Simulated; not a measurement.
```yaml
crystal:
  periodic: [false, false, false]
  atoms:
    - {symbol: Ge, position_ang: [0.477401, -0.186883, -1.829110]}
    - {symbol: C, position_ang: [-0.416536, -1.244787, -3.206362]}
    - {symbol: C, position_ang: [2.027258, 0.840069, -2.431512]}
    - {symbol: N, position_ang: [-0.762532, 1.092986, -1.131093]}
    - {symbol: Ge, position_ang: [-1.717963, 0.869983, 0.487473]}
    - {symbol: C, position_ang: [-2.708696, 2.489350, 0.899983]}
    - {symbol: C, position_ang: [-2.652351, -0.827044, 0.526690]}
    - {symbol: N, position_ang: [-0.128803, 0.798209, 1.508860]}
    - {symbol: Ge, position_ang: [1.168636, -0.597736, 1.352114]}
    - {symbol: C, position_ang: [2.920794, 0.247989, 1.525200]}
    - {symbol: C, position_ang: [0.764178, -1.972261, 2.680684]}
    - {symbol: N, position_ang: [0.728256, -1.238068, -0.328141]}
    - {symbol: H, position_ang: [-1.324886, -1.723091, -2.794348]}
    - {symbol: H, position_ang: [-0.698092, -0.595447, -4.057024]}
    - {symbol: H, position_ang: [0.276905, -2.026743, -3.572999]}
    - {symbol: H, position_ang: [2.822058, 0.144569, -2.765549]}
    - {symbol: H, position_ang: [2.428435, 1.468217, -1.613104]}
    - {symbol: H, position_ang: [1.753609, 1.491553, -3.285017]}
    - {symbol: H, position_ang: [-0.625255, 2.068998, -1.434354]}
    - {symbol: H, position_ang: [-2.061675, 3.385866, 0.840720]}
    - {symbol: H, position_ang: [-3.129793, 2.418568, 1.921988]}
    - {symbol: H, position_ang: [-3.547436, 2.604852, 0.185853]}
    - {symbol: H, position_ang: [-3.046084, -1.013492, 1.544981]}
    - {symbol: H, position_ang: [-3.503456, -0.804034, -0.181536]}
    - {symbol: H, position_ang: [-1.956012, -1.637524, 0.243975]}
    - {symbol: H, position_ang: [0.197891, 1.694164, 1.900550]}
    - {symbol: H, position_ang: [3.709944, -0.518850, 1.397721]}
    - {symbol: H, position_ang: [3.036374, 0.701609, 2.529407]}
    - {symbol: H, position_ang: [3.063245, 1.030160, 0.755417]}
    - {symbol: H, position_ang: [-0.283505, -2.311008, 2.574441]}
    - {symbol: H, position_ang: [1.444684, -2.833713, 2.534566]}
    - {symbol: H, position_ang: [0.917829, -1.569194, 3.699879]}
    - {symbol: H, position_ang: [0.825589, -2.247278, -0.480384]}
basis:
  gaussian: {orbitals: def2-TZVP, initial_orbitals: start.molden}
total_charge: 1
magnetization: {spin_polarized: true, initial_magnetization: 1}
hamiltonian: {xc: pbe0, dispersion: d4}
scf: {omitted_lower_state_checks: [starts]}
output: {orbitals: {seedname: orbitals}}
```

The file start.molden holds the orbitals of an earlier run on this structure, at another level or in another basis.

```sh
$ dft run in.yaml --threads 4 --pin off --events-out ev --progress --plain --max-ram 6963MiB
```

(1) Does this run fit into the memory that it is given?

Results:

(1) No. It has 549 basis functions, and the program plans for 11 GiB where 7 GiB are given.

The PBE0-D4/def2-TZVP single point behind this (33 atoms in its input) lasted 9 s of wall time on 4 threads of Intel Xeon 6975P-C. The host was shared, so the time is rough. The program was a development build.
